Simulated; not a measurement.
Reaction (ligand exchange at the Si–C bond): `N[SiH2]C(=O)[SeH]` + `N[Si](O)(Cl)Cl` → `N[SiH2]O[Si](N)(Cl)Cl` + `O=C[SeH]`

Calculated with an electronic-structure code (gas phase, PBE0-D4/def2-TZVP geometries, no zero-point term in ΔE). CCSD(T)/CBS adds triple-zeta CCSD(T) − MP2 to the extrapolated MP2 energy (def2 sets, frozen cores). This one scheme is used for every species. DFT in def2-TZVPP. For Se outer-core shells are correlated without core-valence functions, which leaves a few kJ/mol of doubt a bond. Scalar relativity is left out up to krypton. One conformer a species, not always the lowest.

| level | ΔE (kJ/mol) |
| --- | --- |
| r2SCAN | -121.6 |
| CCSD(T)/def2-TZVPP | -127.7 |

(1) What does CCSD(T)/CBS give? (An estimate is asked.)

Largest T1 diagnostic among the species: 0.015.

Answers

(1) The calculation gave: -126.0 kJ/mol. The listed levels differ from it by 4.4, -1.7 kJ/mol.

In def2-TZVPP, CCSD(T) changes the Hartree–Fock value by +21.8 kJ/mol (the triples alone add +4.5 kJ/mol) and MP2 changes it by +19.8 kJ/mol. From PBE to PBE0 (25 % exact exchange), in def2-TZVPP and without D4, ΔE moves by −9.7 kJ/mol.

CCSD(T)/CBS has its own doubt, a few kJ/mol and more with outer-core shells, so smaller differences from it don't rank the levels.

Wall times of runs on species here (5 to 13 atoms): PBE0-D4/def2-TZVPP single point (4 runs), 2.7 to 4.6 s each on 2 to 4 threads, plus one NVIDIA H100 GPU for one of the runs; PBE0-D4/def2-TZVP vibrational analysis, 69 s on 2 threads. They ran on various AMD EPYC, Arm Neoverse and Intel Xeon processors. The hosts and some GPUs were shared with other jobs. The program was a development build.
